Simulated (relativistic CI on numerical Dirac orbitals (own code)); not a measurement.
# Energy levels of Hs70+

These numbers are calculated, not measured: Dirac-Coulomb-Breit CI, orbitals from a KLI potential per configuration, model QED, unscaled Slater integrals (own radial code, finite nucleus).

CI space (outside the closed core [Ar] 3d10): 4s²4p⁶4d², 4s²4p⁶4d4f, 4s²4p⁵4d³, 4s²4p⁵4d²4f, 4s4p⁶4d³, 4s4p⁶4d²4f, 4s²4p⁶4f5s, 4s²4p⁶4d5s, 4s²4p⁶4d5p, 4s²4p⁶4d5d, 4s²4p⁵4d²5s, 4s²4p⁶4d5f, 4s²4p⁶5s5p, 4s²4p⁶4d5g, 4s²4p⁶4d6s, 4s4p⁶4d²5s, 4s²4p⁶4f², 4s²4p⁵4f³, 4s4p⁶4f³, 4p⁶4d⁴, 4p⁵4d⁵, 4p⁵4d⁴4f, 4s²4p⁶4f5p, 4s²4p⁵4f²5p, 4s4p⁶4f²5p, 4s²4p⁶5s², 4s²4p⁵4f5s², 4s4p⁶4f5s², 4s²4p⁶5p², 4s²4p⁵4f5p², 4s4p⁶4f5p², 4s4p⁶4d5s², 4s4p⁵4d4f5s², 4p⁶4d4f5s². Double excitations out of closed p, d and f shells are left out; levels of such configurations are missing from the list, as are those of other unlisted configurations, and high levels can miss mixing partners. These lack a partner that the ground configuration has and come out too high: 4s²4p⁵4d²5s, 4s4p⁶4d²5s.

The lowest level is 4s²4p⁶4d² ³F2, with 69 % of that term; Hund's rules for 4s²4p⁶4d² give ³F with J = 2, in agreement.

```
No.  Configuration  Term  J   E (eV)    %  Next component (%)
  1      4s²4p⁶4d²    ³F  2    0.000   69               26 ¹D
  2      4s²4p⁶4d²    ³P  0   16.110   64               36 ¹S
  3      4s²4p⁶4d²    ³F  3  132.582  100                    
  4      4s²4p⁶4d²    ³P  2  139.384   50               26 ¹D
  5      4s²4p⁶4d²    ¹G  4  142.256   76               23 ³F
  6      4s²4p⁶4d²    ³P  1  142.264  100                    
  7      4s²4p⁶4d²    ³F  4  270.599   76               23 ¹G
  8      4s²4p⁶4d²    ¹D  2  276.448   48               45 ³P
  9      4s²4p⁶4d²    ¹S  0  292.694   64               36 ³P
 10     4p⁵4d³(2D)   ³D°  2  294.446   28              16 ⁵F°
 11     4p⁵4d³(2D)   ³P°  1  299.943   24              23 ⁵D°
 12     4p⁵4d³(2D)   ³P°  0  300.654   51              41 ⁵D°
 13     4p⁵4d³(2D)   ³F°  3  302.655   26              18 ³G°
 14     4p⁵4d³(4F)   ⁵F°  3  418.998   37              23 ³D°
 15     4p⁵4d³(4P)   ⁵S°  2  423.650   24              23 ³P°
 16     4p⁵4d³(4F)   ⁵G°  4  423.935   31              23 ³F°
 17     4p⁵4d³(4F)   ⁵D°  2  428.373   37              30 ³F°
 18     4p⁵4d³(4F)   ⁵D°  1  428.576   40              33 ³D°
 19     4p⁵4d³(2F)   ³G°  5  430.292   34              33 ³H°
 20     4p⁵4d³(4F)   ⁵D°  0  430.568   41              38 ³P°
 21     4p⁵4d³(2G)   ³H°  6  430.767   42              27 ³I°
 22     4p⁵4d³(2G)   ³F°  4  430.920   28              22 ³H°
 23     4p⁵4d³(4F)   ³G°  3  431.061   43              19 ³F°
 24     4p⁵4d³(4F)   ³G°  4  436.678   34              24 ³F°
 25     4p⁵4d³(4P)   ³D°  2  437.823   33              24 ⁵D°
 26     4p⁵4d³(2P)   ³S°  1  438.000   32              26 ³P°
 27     4p⁵4d³(4F)   ³G°  3  439.698   27              23 ³F°
 28     4p⁵4d³(2G)   ¹H°  5  443.696   32              31 ³G°
 29     4p⁵4d³(2H)   ³G°  3  446.751   39   24 4s²4p⁶4d4f ³G°
 30     4p⁵4d³(2D)   ³F°  4  450.497   44              19 ³G°
 31     4p⁵4d³(2G)   ³F°  2  452.094   26              17 ³D°
 32     4p⁵4d³(2D)   ³P°  2  454.887   23              21 ¹D°
 33     4p⁵4d³(2D)   ³D°  3  461.680   47              17 ¹F°
 34     4p⁵4d³(2F)   ³D°  1  467.364   25              20 ¹P°
 35     4p⁵4d³(4P)   ³D°  1  469.791   42              17 ⁵F°
 36     4s²4p⁶4d4f   ³H°  4  472.927   82              15 ¹G°
 37     4s²4p⁶4d4f   ³F°  2  498.056   35    22 4s²4p⁵4d³ ³F°
 38     4s²4p⁶4d4f   ³G°  3  518.460   50    17 4s²4p⁵4d³ ³G°
 39     4s²4p⁶4d4f   ³G°  4  520.000   38              25 ¹G°
 40     4s²4p⁶4d4f   ³F°  3  524.942   37              32 ³D°
 41     4s²4p⁶4d4f   ³D°  1  525.845   27              21 ¹P°
 42     4s²4p⁶4d4f   ³H°  5  528.046   56              24 ¹H°
 43     4s²4p⁶4d4f   ³P°  2  530.423   46              28 ³D°
 44     4p⁵4d³(4F)   ⁵F°  4  552.451   31              26 ⁵D°
 45     4p⁵4d³(4F)   ⁵G°  5  557.193   48              20 ⁵F°
 46     4p⁵4d³(2D)   ³D°  2  557.913   32              28 ³F°
 47     4p⁵4d³(4F)   ⁵G°  6  560.569   47              23 ³I°
 48     4p⁵4d³(2D)   ³P°  1  565.200   60              20 ⁵D°
 49     4p⁵4d³(2H)   ³I°  7  565.625  100                    
 50     4p⁵4d³(2D)   ³F°  4  565.628   27              27 ³G°
 51     4p⁵4d³(2H)   ³G°  3  565.931   24              24 ¹F°
 52     4p⁵4d³(4F)   ³G°  5  566.611   37              31 ³H°
 53     4p⁵4d³(2P)   ³D°  2  568.568   29              17 ⁵P°
 54     4p⁵4d³(2D)   ³D°  3  570.752   34              28 ⁵D°
 55     4p⁵4d³(2F)   ³F°  4  573.554   30              26 ¹G°
 56     4p⁵4d³(2F)   ³F°  3  574.579   38              27 ³D°
 57     4p⁵4d³(2H)   ³H°  6  575.141   69              24 ¹I°
 58     4p⁵4d³(4P)   ³D°  1  575.584   55              16 ¹P°
 59     4p⁵4d³(2F)   ³G°  5  575.808   58              18 ¹H°
 60     4p⁵4d³(2H)   ³G°  4  576.055   32              22 ³F°
 61     4p⁵4d³(2D)   ³P°  0  577.062   76              20 ⁵D°
 62     4p⁵4d³(2F)   ³F°  2  580.346   41              40 ¹D°
 63     4p⁵4d³(2D)   ³F°  4  585.379   36              35 ³G°
 64     4s²4p⁶4d4f   ³F°  3  588.040   20    19 4s²4p⁵4d³ ³G°
 65     4p⁵4d³(2F)   ³D°  2  589.579   25   18 4s²4p⁶4d4f ³D°
 66     4p⁵4d³(2H)   ¹H°  5  590.838   36              33 ³G°
 67     4p⁵4d³(4F)   ³F°  3  593.128   37              19 ³G°
 68     4p⁵4d³(2D)   ³P°  1  594.027   37              37 ³D°
 69     4p⁵4d³(2F)   ³D°  1  596.175   30              25 ³P°
 70     4p⁵4d³(2D)   ³P°  0  596.635   55   33 4s²4p⁶4d4f ³P°
```

Energies count from the lowest computed level; ° marks odd parity. Percentages are summed over parent terms; the parents shown are those of the largest component, closed shells are left out there.

The mean weight of the leading LS term, summed over parents, in these 70 levels is 44 %, and that of the leading jj configuration (from the same eigenvectors) 92 %, so jj coupling describes them better and the LS labels are nominal.

At this charge energies of transitions that change n are usually good to better than 1 %, and those within a shell (Δn = 0) to a few per cent.

LS names give the leading component of a level, which can be under half, so a name can repeat, a term be missing and a line seem to break the LS rules.

Timing: the calculation behind this needed 6 s of wall time on one thread of AMD EPYC 7R43 (Zen 3). The host was shared, so the time is rough.
